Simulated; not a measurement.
Input file:

```yaml
crystal:
  periodic: [false, false, false]
  atoms:
    - { symbol: Hf, position_ang: [-0.267531, -0.127415, 0.188184] }
    - { symbol: Cl, position_ang: [-0.785751, -0.338729, 2.612072] }
    - { symbol: Cl, position_ang: [2.143544, -0.079629, -0.277946] }
    - { symbol: O, position_ang: [-1.184821, 1.303257, -0.658123] }
    - { symbol: H, position_ang: [-1.650409, 2.003002, -1.080555] }
    - { symbol: O, position_ang: [-0.843626, -1.744899, -0.622171] }
    - { symbol: H, position_ang: [-1.213045, -2.525043, -0.997895] }
    - { symbol: O, position_ang: [1.259532, 2.088761, 2.014077] }
    - { symbol: Al, position_ang: [2.926366, 1.833663, 1.632962] }
    - { symbol: H, position_ang: [3.754474, 0.874951, 2.586079] }
    - { symbol: H, position_ang: [3.589592, 2.831854, 0.611938] }
    - { symbol: H, position_ang: [0.814675, 1.676729, 2.771276] }
basis:
  gaussian: { orbitals: def2-SVP }
hamiltonian:
  xc: hf
relax:
  f_tol: 0.03
  max_steps: 50
```

Launched with:

```bash
$ dft run input.yaml --threads 4 --pin off --max-ram 5120MiB --backend cpu --events-out ev --progress --plain --runs-dir out
```

Hardware: 4 threads of Arm Neoverse V1 (shared host).

Roughly how long does this run take, and how much memory?

60 s, with a peak of 0.47 GiB, for 23 ionic steps.
